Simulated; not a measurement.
Computed with frozen-core CCSDT(Q)/aug-cc-pVTZ // B3LYP-D3(BJ)/def2-TZVPD.

Input:
```yaml
crystal:
  periodic: [false, false, false]
  atoms:
    - { symbol: Al, position_ang: [-0.002286, 0.775625, 0.0] }
    - { symbol: H, position_ang: [-1.234453, -0.391324, 0.0] }
    - { symbol: H, position_ang: [1.236739, -0.384301, 0.0] }
basis:
  gaussian: { orbitals: aug-cc-pVTZ }
correlation:
  method: ccsdt_q
total_charge: -1
```

Output:

```
WARN dft: RAYON_NUM_THREADS=2 ignored (pool sized by the plan → 2); use --threads N
Functional definition: HF
1121 factors; integrals over basis functions are off by at most 1.7e-7 eV
mean field evaluation 1: about -6612.7985 eV, gradient 8.2e0 eV
mean field evaluation 2: about -6612.8001 eV, gradient 8.2e0 eV
mean field evaluation 4: about -6613.3579 eV, gradient 9.4e-1 eV
mean field evaluation 8: about -6613.3710 eV, gradient 5.0e-3 eV
mean field evaluation 16: about -6613.3670 eV, gradient 2.5e-1 eV
mean field evaluation 32: about -6612.4131 eV, gradient 1.2e1 eV
mean field -6613.37098589 eV, -243.0369010277 hartree, gradient 1.2e-6 eV, S^2 0.000000; 3 other end points of the search recorded, 0 dependent functions left out; unrestricted orbitals would lower it
mean field evaluation 64: about -6613.5063 eV, gradient 2.0e-1 eV
determinant -6613.37098589 eV, -243.0369010277 hartree, with singles and doubles -6616.88806182 eV, -243.1661511840 hartree
determinant -6609.44354708 eV, -242.8925703134 hartree, with singles and doubles -6613.13739607 eV, -243.0283167602 hartree
5 core orbitals not correlated
reference -6613.37098589 eV, -243.0369010277 hartree; 3, 3 occupied and 88, 88 virtual orbitals, 1121 factors
second order -2.70472598 eV of doubles, -0.00000000 eV of singles
cycle   1  -3.15509251 eV  change   -4.5e-1 eV  update   7.6e-2
cycle   2  -3.47561872 eV  change   -3.2e-1 eV  update   3.7e-2
cycle   3  -3.49968174 eV  change   -2.4e-2 eV  update   1.4e-2
cycle   4  -3.50200881 eV  change   -2.3e-3 eV  update   7.9e-3
cycle   5  -3.50383540 eV  change   -1.8e-3 eV  update   3.5e-3
cycle   6  -3.50287736 eV  change    9.6e-4 eV  update   1.9e-3
cycle   7  -3.50233677 eV  change    5.4e-4 eV  update   8.3e-4
cycle   8  -3.50271186 eV  change   -3.8e-4 eV  update   4.2e-4
cycle   9  -3.50293446 eV  change   -2.2e-4 eV  update   1.8e-4
cycle  10  -3.50281063 eV  change    1.2e-4 eV  update   8.4e-5
cycle  11  -3.50279438 eV  change    1.6e-5 eV  update   4.0e-5
cycle  12  -3.50280929 eV  change   -1.5e-5 eV  update   1.7e-5
cycle  13  -3.50282374 eV  change   -1.4e-5 eV  update   8.7e-6
cycle  14  -3.50283462 eV  change   -1.1e-5 eV  update   3.8e-6
cycle  15  -3.50283541 eV  change   -7.9e-7 eV  update   1.4e-6
cycle  16  -3.50283497 eV  change    4.4e-7 eV  update   7.6e-7
cycle  17  -3.50283432 eV  change    6.5e-7 eV  update   3.8e-7
perturbative correction -0.00463798 eV, -0.0001704427 hartree
Total energy: -6616.87845820 eV, -243.1657982575 hartree
```
